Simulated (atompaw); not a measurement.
## Cutoff test, Hg, PAW (atompaw)

| Property | Result |
| --- | --- |
| Element | Hg (Z = 80) |
| Generator | atompaw 4.2.0.5 |
| Type | PAW |
| Functional | LDA (PW92) |
| Relativity | scalar-relativistic |
| Frozen core | [Kr] 4d10 4f14 |
| Valence charge | 20 |
| Reference configuration | 5s2 5p6 5d10 6s1.5 6p0.5 |
| Partial waves | 5s (bound): rc 1.55 bohr; 6s (bound): rc 2.30 bohr; 5p (bound): rc 1.45 bohr; 6p (bound): rc 2.30 bohr; 5d (bound): rc 2.30 bohr; 5d channel at 0.6 Ry: rc 2.30 bohr |
| Local potential | ultrasoft scheme with l = 3 at 0.5 Ry, radius 2.25 bohr |
| Core correction | smooth core density matched at 1.70 bohr |
| Augmentation charge | sinc compensation charge, radius 1.70 bohr; PAW radius 2.30 bohr; waves and projectors: custom polynom2 7 10 vanderbiltortho |

The pseudo-atom Hamiltonian at the reference potential is diagonalised in spherical Bessel functions j_l(qr) that vanish at 20 bohr, with q² up to the cutoff. All-electron valence levels (Ry): 5s -8.7995, 6s -0.5854, 5p -4.9928, 6p -0.1325, 5d -0.8225.

Q: How do the lowest levels (Ry) of each channel move with the cutoff, and are there ghosts?

A:

| cutoff (Ry) | s #1 | s #2 | s #3 | p #1 | p #2 | d #1 | f #1 | f #2 | Σ f·Δε (mRy) |
| --- | --- | --- | --- | --- | --- | --- | --- | --- | --- |
| 8 | -7.8106 | -0.5845 | -0.0221 | -1.4933 | -0.1266 | -0.7137 | 0.0980 | 0.2217 | 24066.9 |
| 15 | -8.7491 | -0.5852 | -0.0223 | -4.8127 | -0.1324 | -0.8171 | 0.0980 | 0.2217 | 1235.9 |
| 21 | -8.7984 | -0.5854 | -0.0223 | -4.9738 | -0.1325 | -0.8206 | 0.0980 | 0.2217 | 135.5 |
| 35 | -8.7994 | -0.5854 | -0.0223 | -4.9897 | -0.1325 | -0.8221 | 0.0980 | 0.2217 | 22.2 |
| 50 | -8.7994 | -0.5854 | -0.0223 | -4.9908 | -0.1325 | -0.8223 | 0.0980 | 0.2217 | 14.1 |
| 60 | -8.7994 | -0.5854 | -0.0223 | -4.9910 | -0.1325 | -0.8224 | 0.0980 | 0.2217 | 11.9 |
| 90 | -8.7995 | -0.5854 | -0.0223 | -4.9915 | -0.1325 | -0.8224 | 0.0980 | 0.2217 | 8.3 |
| 120 | -8.7995 | -0.5854 | -0.0223 | -4.9917 | -0.1325 | -0.8225 | 0.0980 | 0.2217 | 6.7 |
| 180 | -8.7995 | -0.5854 | -0.0223 | -4.9924 | -0.1325 | -0.8225 | 0.0980 | 0.2217 | 2.6 |
| 230 | -8.7995 | -0.5854 | -0.0223 | -4.9926 | -0.1325 | -0.8225 | 0.0980 | 0.2217 | 1.0 |
| 350 | -8.7995 | -0.5854 | -0.0223 | -4.9928 | -0.1325 | -0.8225 | 0.0980 | 0.2217 | 0.2 |
| 400 | -8.7995 | -0.5854 | -0.0223 | -4.9928 | -0.1325 | -0.8225 | 0.0980 | 0.2217 | 0.0 |

Result: no extra level below or beside the all-electron valence levels (s, p, d, f tested); 10 mRy is reached at 70 Ry and 1 mRy at 260 Ry.

Time and hardware: the atompaw run behind this took 24 s of wall time on one thread (processor not recorded).
